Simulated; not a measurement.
Program: an electronic-structure code. Geometries: PBE0-D4/def2-TZVP. ΔE: electronic, gas phase. CBS: MP2 limit from def2 TZ/QZ plus the TZ coupled-cluster correction, frozen cores. This one scheme is used for every species. Functionals use def2-TZVPP. Elements past krypton have def2 core potentials. For Hf outer-core shells are correlated without core-valence functions, which leaves a few kJ/mol of doubt a bond. One conformer a species, not always the lowest.

Consider the ligand exchange at the Hf–C bond: `[F][Hf]([F])([F])[c]1ccccc1` + HCl → `[F][Hf]([F])([F])[Cl]` + `c1ccccc1`.

`[F][Hf]([F])([F])[c]1ccccc1`:

```xyz
15

F    -0.615    2.972   -2.141
Hf    0.292    1.312   -2.351
F    -0.480    0.218   -3.702
F     2.159    1.524   -2.645
C     0.053    0.252   -0.442
C     0.615   -1.017   -0.245
C     0.468   -1.693    0.956
C    -0.248   -1.112    1.992
C    -0.815    0.143    1.826
C    -0.665    0.815    0.621
H     1.182   -1.498   -1.039
H     0.912   -2.674    1.085
H    -0.365   -1.639    2.933
H    -1.375    0.598    2.635
H    -1.119    1.797    0.516
```

HCl:

```xyz
2

Cl   -0.078   -0.614   -0.160
H     0.078    0.614    0.160
```

`[F][Hf]([F])([F])[Cl]`:

Cartesian coordinates in Å:
```
F -1.892 -0.307 0.090
Hf -0.039 0.062 0.028
F 0.248 1.566 -1.082
F 0.562 0.468 1.775
Cl 1.121 -1.788 -0.810
```

`c1ccccc1`:

Z-matrix (Å, degrees):
```
C
C 1 1.387
C 1 1.388 2 120.0
H 1 1.084 2 120.0 3 -180.0
C 2 1.387 1 120.0 3 -0.0
H 2 1.084 1 120.0 3 180.0
C 3 1.387 1 120.0 2 0.0
H 3 1.084 1 120.0 2 180.0
C 5 1.388 2 120.0 1 0.0
H 5 1.084 2 120.0 1 180.0
H 7 1.084 3 120.0 1 180.0
H 9 1.084 5 120.0 2 180.0
```

```
       level  ΔE (kJ/mol)
 LDA (SPW92)       -191.5
    BHLYP-D4       -201.4
CAM-B3LYP-D4       -199.6
      B2PLYP       -198.1
```

**Question.** What does CCSD(T)/CBS give? (Best estimate.)

**Answer.** Computed: -191.4 kJ/mol. The listed levels differ from it by -0.1, -10.0, -8.2, -6.7 kJ/mol.

Largest T1 diagnostic among the species: 0.016.

From PBE to PBE0 (25 % exact exchange), in def2-TZVPP and without D4, ΔE moves by −4.9 kJ/mol. In def2-TZVPP, CCSD(T) changes the Hartree–Fock value by +32.5 kJ/mol (the triples alone add +3.7 kJ/mol) and MP2 changes it by +31.8 kJ/mol. The D4 term adds +7.5 kJ/mol with B3LYP and +4.6 kJ/mol with PBE0; it sums over pairs of atoms, weighted by their polarisabilities, and B3LYP, whose exchange is more repulsive, gets the larger term.

B3LYP here is the variant with VWN-RPA as its local correlation; programs differ in this.

CCSD(T)/CBS has its own doubt, a few kJ/mol and more with outer-core shells, so smaller differences from it don't rank the levels.

Wall-clock times of runs on species here (2 to 15 atoms): PBE0-D4/def2-TZVPP single point (4 runs), 0.2 to 5.5 s each on 2 to 4 threads, plus one NVIDIA H100 GPU for one of the runs; CAM-B3LYP-D4/def2-TZVPP single point (4 runs), 0.25 to 6 s each on 2 to 4 threads, plus one NVIDIA H100 GPU for one of the runs; PBE0-D4/def2-TZVP relaxation (4 runs), 0.65 to 22 s each on 2 to 4 threads, plus one NVIDIA H100 GPU for one of the runs; CCSD(T)/def2-TZVPP single point (4 runs), 0.25 s to 3.4 min each on 2 to 4 threads, plus one NVIDIA H100 GPU for one of the runs. They ran on various AMD EPYC and Arm Neoverse processors (where recorded). Some hosts and some GPUs were shared with other jobs. The program was a development build.
